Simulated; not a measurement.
Results of a calculation; reference values are marked as such.
Exchange energies: the exact (Fock) value of the Kohn-Sham orbitals and density-functional approximations, as 100 (|E| - |E exact|)/|E exact|, negative where the magnitude is too small. Species: Ge2+ [Ar] 3d10 4s2; Tc2+ [Kr] 4d5. Code: a radial shooting solver on a logarithmic mesh with Libxc functionals. Model: non-relativistic Kohn-Sham, r2SCAN, spin-polarised, spherical densities, point nucleus; meta-GGA in the generalised Kohn-Sham scheme. Every spin shell is full or empty, so the densities are truly spherical. Functionals are evaluated on that one density, not self-consistently.

functional	Ge2+	Tc2+
exact (hartree)	-76.8965	-124.104
LDA	-5.67	-5.22
PBE	-0.24	-0.47
RPBE	+0.05	-0.24
PW91	+0.20	-0.04
PW86	+0.30	-0.14
OPTX	+0.94	+1.04
SOGGA	-2.48	-2.45
B86b	+0.26	-0.02
G96	+0.48	+0.30
EV93	+0.33	-0.21
APBE	+0.65	+0.31
TPSS	+0.12	-0.24
SCAN	+0.36	+0.19
Tao-Mo	-0.45	-0.79
MVS	+0.13	+0.05

Time and hardware: two timed runs behind this took 0.27 s of wall time each, on one thread (processor not recorded).
